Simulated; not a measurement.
A nudged elastic band was laid between two geometries of CH9FOSi3 (15 atoms, charge 0, multiplicity 1).

The calculation used an electronic-structure code, UKS B3LYP/STO-3G.

```json
{
 "movable images": "7",
 "climbing image": "yes",
 "spring": "5.0 eV/Å²",
 "optimiser": "quadratic models (default)",
 "start path": "through a guess of the saddle point",
 "force threshold": "0.03 eV/Å",
 "iteration limit": "24",
 "end points": "relaxed"
}
```

Image 0:

```xyz
15
Properties=species:S:1:pos:R:3
F -2.220 -0.426 0.606
C -1.631 -0.871 -0.606
Si 0.275 -0.590 -0.729
Si 1.291 -1.316 1.178
O 0.650 1.002 -1.202
Si 0.169 2.296 -0.206
H -2.133 -0.368 -1.467
H -1.828 -1.962 -0.733
H 0.713 -1.401 -1.849
H 1.107 -2.744 1.310
H 0.748 -0.690 2.362
H 2.712 -1.055 1.152
H 0.733 2.193 1.128
H -1.273 2.385 -0.075
H 0.665 3.496 -0.840
```

Image 8:

```xyz
15
Properties=species:S:1:pos:R:3
F -1.258 0.398 0.484
C -1.404 -0.775 -0.384
Si 0.362 -1.227 -1.112
Si 1.237 -1.751 0.986
O 0.712 0.620 -0.886
Si -0.269 1.981 -0.308
H -2.153 -0.473 -1.152
H -1.884 -1.559 0.238
H 1.390 0.958 -1.544
H 0.775 -3.039 1.464
H 0.934 -0.823 2.062
H 2.683 -1.850 0.990
H -0.227 2.321 1.098
H -1.529 2.201 -0.986
H 0.609 2.967 -0.921
```

Q: What changes between the two ends?

A: Bonds broken: Si3–H9. Bonds formed: O5–H9.

Q: Give the energies along the band, and the barrier.

A: The run converged. The highest image is number 5 of 0 to 8, 317.3 kJ/mol above the first end and 136.4 kJ/mol above the last; the last end lies 180.8 kJ/mol above the first. Neighbouring images differ by up to 2.9 eV, so the band resolves the path poorly. The order of the point at the top wasn't checked. The orbitals were unrestricted but ended closed-shell. Limits of this set-up: minimal basis.

```csv
image,path coordinate (Å),energy (kJ/mol),Si3–H9 (Å),O5–H9 (Å)
0,0.00,0.0,1.45,2.49
1,1.01,1.0,1.45,2.50
2,2.03,4.5,1.45,2.51
3,3.04,8.4,1.46,2.54
4,4.06,39.1,1.45,2.36
5,5.07,317.3,1.57,1.35
6,5.76,215.4,2.14,1.02
7,6.45,182.9,2.42,1.01
8,7.14,180.8,2.45,1.00
```

Q: What is the geometry of the highest image?

A: 
```xyz
15
Properties=species:S:1:pos:R:3
F -1.573 0.538 0.415
C -1.425 -0.694 -0.309
Si 0.455 -0.841 -0.758
Si 1.381 -1.939 1.030
O 0.899 0.943 -0.476
Si -0.248 2.254 -0.398
H -2.092 -0.654 -1.200
H -1.792 -1.524 0.332
H 1.009 0.317 -1.664
H 0.847 -3.280 1.132
H 1.120 -1.283 2.295
H 2.816 -2.068 0.907
H -0.653 2.643 0.937
H -1.345 2.191 -1.342
H 0.580 3.347 -0.872
```

Run time: 35 min on 1 thread of Intel(R) Xeon(R) Processor @ 2.50GHz (Skylake/Cascade Lake) (shared host), peak memory 0.23 GiB.
